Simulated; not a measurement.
C₂H₆FSi, SMILES `CC[SiH]F` radical. Charge 0, multiplicity 2.

```xyz
10

C    -0.909    0.647   -0.254
C    -0.049   -0.592   -0.507
Si    1.413   -0.709    0.655
F     2.291    0.634    0.510
H    -0.331    1.564   -0.386
H    -1.756    0.685   -0.944
H    -1.310    0.654    0.763
H    -0.635   -1.509   -0.380
H     0.319   -0.605   -1.538
H     0.968   -0.767    2.082
```

Task: List the harmonic frequencies (cm⁻¹, unscaled) at PBE0-D4/def2-TZVP. (Estimate.)

Result: the program gave: 82, 161, 218, 308, 619, 643, 732, 784, 867, 971, 987, 1036, 1249, 1257, 1403, 1436, 1492, 1495, 2158, 3046, 3047, 3092, 3115, 3130.

Task: Is this a minimum?

Result: Yes, all 24 modes are real.

Task: Give the ideal-gas thermochemistry at 298.15 K and 1 bar (rigid rotor, harmonic oscillator; point group C1, symmetry number 1).

Result: Zero-point energy 199.3 kJ/mol; H(298) − E = 217.2 kJ/mol; entropy 323.4 J/(mol·K), of which translation 163.1, rotation 106.1, vibration 48.5, electronic 5.8; G(298) − E = 120.8 kJ/mol. Modes under 100 cm⁻¹ are hindered rotations or soft bends, so the harmonic entropy is rough.

Task: Rotational constants (cm⁻¹)?

Result: 0.3535, 0.1245, 0.1042.

Wall-clock times of runs on this molecule (10 atoms): PBE0-D4/def2-TZVP relaxation, 21 s; PBE0-D4/def2-TZVP vibrational analysis, 80 s. They ran on 4 threads of Arm Neoverse V2. The hosts were shared, and the program was a development build.
